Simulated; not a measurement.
Basis sets compared for the cluster Bi₃S₃⁺. Total charge 1; singlet. Geometry PBE-D4/def2-SVP. The program on 4 threads of Arm Neoverse N1 on a shared host; times are rough, and most runs start from earlier orbitals.

```tsv
atom	x (Å)	y (Å)	z (Å)
Bi1	-1.366	1.908	1.143
Bi2	-0.129	-1.982	0.354
Bi3	0.796	1.217	-0.931
S4	-1.622	0.120	-0.817
S5	0.779	0.396	1.597
S6	1.543	-1.659	-1.346
```

In the def2 sets Bi takes a core potential; there is no spin–orbit coupling. The restricted singlet is unstable towards broken spin symmetry in Hartree–Fock (as tested in another run); at PBE-D4/def2-SVP, PBE-D4/def2-TZVP, PBE0-D4/def2-SVP, PBE0-D4/def2-TZVP this wasn't settled. Another isomer (singlet) lies 0.80 eV lower at PBE0-D4/def2-TZVP; other spin states weren't run for this one.

```tsv
level	functions	energy (Eh)	HOMO (eV)	LUMO (eV)	wall time
PBE-D4/def2-SVP	132	-1837.6465	-9.21	-7.77	3.2 s
PBE0-D4/def2-SVP	132	-1837.6348	-10.00	-7.19	6 s
```

Question: Estimate the rows for PBE-D4/def2-TZVP (with forces), PBE0-D4/def2-TZVP.

Answer: 
| level | functions | energy (Eh) | HOMO (eV) | LUMO (eV) | wall time |
| --- | --- | --- | --- | --- | --- |
| PBE-D4/def2-TZVP (with forces) | 261 | -1838.0915 | -9.14 | -7.74 | 10 s |
| PBE0-D4/def2-TZVP | 261 | -1838.0740 | -9.90 | -7.13 | 23 s |
